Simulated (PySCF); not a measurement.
# Fractional electron number in Po²⁺ (polonium, charge +2)

The 6p alpha orbital of [Xe] 4f14 5d10 6s2 6p2 is emptied in steps (occupation f), with all orbitals relaxed, ending at [Xe] 4f14 5d10 6s2 6p1. Computed with PySCF 2.14 in def2-TZVPPD with the def2 core potential (60 electrons) (7s6p4d2f, 59 functions), with scalar relativity through the core potential. The exact energy is a straight line in f; departures are measured from the line between the end points of the same method.

```tsv
f	UHF (eV)	LDA (eV)	PBE (eV)	PBE0 (eV)	r2SCAN (eV)	LC-wPBE (eV)	BHandHLYP (eV)	wB97X (eV)	r2SCAN0 (eV)	TPSS (eV)
1	0.000	0.000	0.000	0.000	0.000	0.000	0.000	0.000	0.000	0.000
0.9	0.031	-0.398	-0.387	-0.282	-0.362	-0.041	-0.189	-0.072	-0.267	-0.376
0.7	0.072	-0.931	-0.903	-0.657	-0.837	-0.093	-0.442	-0.168	-0.615	-0.876
0.5	0.085	-1.108	-1.074	-0.780	-0.983	-0.107	-0.526	-0.202	-0.721	-1.040
0.3	0.071	-0.930	-0.901	-0.653	-0.813	-0.086	-0.442	-0.170	-0.595	-0.870
0.1	0.030	-0.398	-0.386	-0.279	-0.344	-0.035	-0.190	-0.072	-0.250	-0.371
0	0.000	0.000	0.000	0.000	0.000	0.000	0.000	0.000	0.000	0.000
```

```csv
method,E(f=0) − E(f=1) (eV),−ε at f=1 (eV),−ε at f=0.5 (eV)
UHF,25.603,25.952,25.599
LDA,26.368,21.945,26.368
PBE,26.120,21.820,26.126
PBE0,26.185,23.044,26.198
r2SCAN,26.276,22.235,26.348
LC-wPBE,26.261,25.799,26.281
BHandHLYP,26.113,24.010,26.113
wB97X,25.887,25.094,25.882
r2SCAN0,26.329,23.348,26.393
TPSS,26.053,21.869,26.072
```

Orbital energy along the path (eV):

| f | UHF | LDA | PBE | PBE0 | r2SCAN | LC-wPBE | BHandHLYP | wB97X | r2SCAN0 | TPSS |
| --- | --- | --- | --- | --- | --- | --- | --- | --- | --- | --- |
| 1 | -25.952 | -21.945 | -21.820 | -23.044 | -22.235 | -25.799 | -24.010 | -25.094 | -23.348 | -21.869 |
| 0.9 | -25.880 | -22.824 | -22.679 | -23.678 | -23.073 | -25.902 | -24.431 | -25.248 | -23.971 | -22.711 |
| 0.7 | -25.737 | -24.592 | -24.402 | -24.942 | -24.732 | -26.099 | -25.272 | -25.561 | -25.201 | -24.395 |
| 0.5 | -25.599 | -26.368 | -26.126 | -26.198 | -26.348 | -26.281 | -26.113 | -25.882 | -26.393 | -26.072 |
| 0.3 | -25.465 | -28.145 | -27.842 | -27.441 | -27.885 | -26.445 | -26.953 | -26.210 | -27.516 | -27.729 |
| 0.1 | -25.335 | -29.910 | -29.550 | -28.668 | -29.354 | -26.582 | -27.795 | -26.535 | -28.576 | -29.360 |
| 0 | -25.271 | -30.781 | -30.399 | -29.275 | -30.068 | -26.642 | -28.222 | -26.686 | -29.085 | -30.171 |

Reference removal energy between the ground levels: 27.3 ± 0.7 eV (semi-empirical (NIST evaluation); NIST Atomic Spectra Database, ionization energies). The calculation has no spin-orbit coupling. UHF lacks correlation.

Timing: 10 timed runs behind this needed 0.86 to 19 s of wall time each (median 9.2 s), on one thread of Arm Neoverse V1. The hosts were shared with other jobs, which can slow a run.
